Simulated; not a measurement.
Reactions of Ge$_{3}$H$_{10}$Si, SMILES `[GeH3][SiH2][GeH2][GeH3]`.

Gas-phase electronic energies from the program, PBE0-D4/def2-TZVP geometries. CBS: MP2 limit from def2 TZ/QZ plus the TZ coupled-cluster correction, frozen cores. This one scheme is used for every species. Functionals use def2-TZVPP. For Ga, Ge outer-core shells are correlated without core-valence functions, which leaves a few kJ/mol of doubt a bond. Scalar relativity is left out up to krypton. Each species was taken in one conformer, which may not be the lowest.

| reaction | CCSD(T)/CBS(def2) (kJ/mol) |
| --- | --- |
| `[GeH3][SiH2][GeH2][GeH3]` + `[SiH3][GeH2][GaH2]` → `[GaH2][GeH3]` + `[SiH3][GeH2][SiH2][GeH2][GeH3]` | 1 |
| `[GeH3][SiH2][GeH2][GeH3]` + GeH₄ → `[GeH3][SiH2][GeH3]` + `[GeH3][GeH3]` | ? |
| `[GeH3][SiH2][GeH2][GeH3]` + HCl → `Cl[SiH2][GeH3]` + `[GeH3][GeH3]` | -58 |
| `[GeH3][SiH2][GeH2][GeH3]` + `BOCF` → `F[CH2][GeH2][GeH3]` + `BO[SiH2][GeH3]` | -68 |
| `[GeH3][SiH2][GeH2][GeH3]` + `[OH][GeH2][GeH3]` → `[GeH3][GeH2][GeH2][GeH3]` + `O[SiH2][GeH3]` | -78 |
| `[GeH3][SiH2][GeH2][GeH3]` + `OCBCl` → `ClBC[O][GeH3]` + `[GeH3][SiH2][GeH3]` | 27 |
| `[GeH3][SiH2][GeH2][GeH3]` + `[GeH3][SiH2][GeH2][SiH2][GeH2][GeH3]` → `[GeH3][SiH2][GeH2][SiH2][GeH3]` + `[GeH3][GeH2][SiH2][GeH2][GeH3]` | 0 |
| `[GeH3][SiH2][GeH2][GeH3]` + H₂O → `[OH][GeH2][GeH3]` + `[SiH3][GeH3]` | 20 |
| `[GeH3][SiH2][GeH2][GeH3]` + `CSC` → `CS[SiH2][GeH3]` + `[CH3][GeH2][GeH3]` | ? |
| `[GeH3][SiH2][GeH2][GeH3]` + `C[S][GeH2][SiH3]` → `[SiH3][GeH2][GeH2][SiH2][GeH3]` + `C[S][GeH3]` | ? |

(1) Fill in the missing values. (An estimate is asked.)

Largest T1 diagnostic: 0.013, for `BOCF`.

Answers

(1) The program gave: `[GeH3][SiH2][GeH2][GeH3]` + GeH₄ → `[GeH3][SiH2][GeH3]` + `[GeH3][GeH3]`: +8.0 kJ/mol; `[GeH3][SiH2][GeH2][GeH3]` + `CSC` → `CS[SiH2][GeH3]` + `[CH3][GeH2][GeH3]`: -58.6 kJ/mol; `[GeH3][SiH2][GeH2][GeH3]` + `C[S][GeH2][SiH3]` → `[SiH3][GeH2][GeH2][SiH2][GeH3]` + `C[S][GeH3]`: -6.0 kJ/mol.

Wall times of runs on species here (2 to 20 atoms): PBE0-D4/def2-TZVPP single point (28 runs), 0.2 to 12 s each on 2 to 6 threads, plus one NVIDIA H100 GPU for 7 of the runs; PBE0-D4/def2-TZVP vibrational analysis (19 runs), 0.8 s to 5.2 min each on 2 to 4 threads, plus one NVIDIA H100 GPU for 3 of the runs. They ran on various AMD EPYC, Arm Neoverse and Intel Xeon processors (where recorded). Some hosts and some GPUs were shared, so the times are rough. The program was a development build.
